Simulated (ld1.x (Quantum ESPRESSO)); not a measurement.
## Np: ultrasoft pseudisation with LDA (PZ), scalar-relativistic reference atom.

Np (Z = 93), ultrasoft, made with ld1.x (Quantum ESPRESSO) 7.5 (LDA (PZ), scalar-relativistic). Core [Xe] 4f14 5d10, reference 5f4 6s2 6p6 6d1 7s2 7p0. Waves: 6s (bound): rcut 2.05, rcutus 2.65 bohr; 7s (bound): rcut 2.05, rcutus 2.65 bohr; 6p (bound): rcut 2.30, rcutus 2.85 bohr; 7p (bound, empty): rcut 2.30, rcutus 2.85 bohr; 6d (bound): rcut 3.00, rcutus 3.80 bohr; 6d channel at 0.95 Ry: rcut 3.00, rcutus 3.80 bohr; 5f (bound): rcut 1.20, rcutus 1.35 bohr; 5f channel at 0.25 Ry: rcut 1.20, rcutus 1.35 bohr. Local part: all-electron potential smoothed inside 2.52 bohr (lloc = -2). Core correction: Bessel-smoothed model core, default radius (core density twice the valence density). Augmentation charge: PSQ, radius 0.90 bohr.

Poles of the logarithmic derivatives, all-electron (AE) and pseudo (PS). s: poles at 0.4, 4.1 (AE) and 0.4, 4.3 (PS) Ry. p: poles at -1.8, 1.3 (AE) and -1.8, 1.3, 4.5 (PS) Ry. d: poles at 0.1, 2.9 (AE) and 0.0, 2.8 (PS) Ry. f: poles at -0.3, 1.9 (AE) and -0.3, 1.9 (PS) Ry. Test radius 4.10 bohr.

* Configuration tests: test run stopped at test 1 of 9 (negative rho)
* Lowest eigenvalue of the overlap operator: -1.38 (d channel); it is negative, so in a basis up to 400 Ry S is not positive definite and the file is unfit for use
* Density cutoff estimated by the generator: 664 Ry

The ghost test of this file was not conclusive. Its overlap operator is not positive definite in a basis up to 400 Ry (lowest eigenvalue d -1.38), so the file is unfit for use: the generalised eigenproblem breaks down once the basis is large enough, and its test numbers describe a broken file.

Time and hardware: the run behind this took 1.6 s of wall time on one thread (processor not recorded).
